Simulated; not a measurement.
The numbers below are computed, except where a source is named.
Species: the oxygen ion O2+. Configuration: [He] 2s2 2p2 (the NIST ground configuration).

Code: a radial shooting solver on a logarithmic mesh with Libxc functionals. Model: scalar-relativistic Kohn-Sham, PBE, spin-unpolarised, spherical densities, finite nucleus; Fermi nuclear charge, rms radius 2.6991 fm.

Energy parts (eV):
| part | energy |
|---|---|
| total | -1990.887 |
| kinetic | 1989.597 |
| electron-nucleus | -4510.204 |
| Hartree | 727.924 |
| exchange-correlation | -198.204 |

Orbitals (lengths in bohr, moments of r in powers of bohr; <r^-3> diverges for s and p1/2; r(max) is where P^2 peaks):
[
 {"orbital": "1s", "occ.": "2", "eigenvalue (eV)": "-557.7459", "<r^-3>": "-", "r(max)": "0.1291"},
 {"orbital": "2s", "occ.": "2", "eigenvalue (eV)": "-58.3463", "<r^-3>": "-", "r(max)": "0.8314"},
 {"orbital": "2p", "occ.": "2", "eigenvalue (eV)": "-43.2419", "<r^-3>": "7.214", "r(max)": "0.7429"}
]

The highest occupied level is 2p at -43.242 eV. For comparison, the ionisation energy in NIST's Atomic Spectra Database is 54.936 eV (semi-empirical). In exact Kohn-Sham theory the highest level is minus the ionisation energy, but local and semilocal functionals leave it too shallow, through self-interaction and a potential that decays too fast; potentials with the right tail come closer. The density falls to 0.001 e/bohr^3 at r = 2.58 bohr. Summed over all electrons, <r^2> = 5.132 bohr^2, which gives a Langevin (diamagnetic) susceptibility term of -4.06 x 10^-6 cm^3/mol. The electron density at the nucleus is 325.8 e/bohr^3 (large components only).

Beside tabulated values, note that spin-unpolarised runs miss the spin-polarisation part of the exchange energy of open shells.

Run time: the run behind this took 0.04 s of wall time on one thread (processor not recorded).
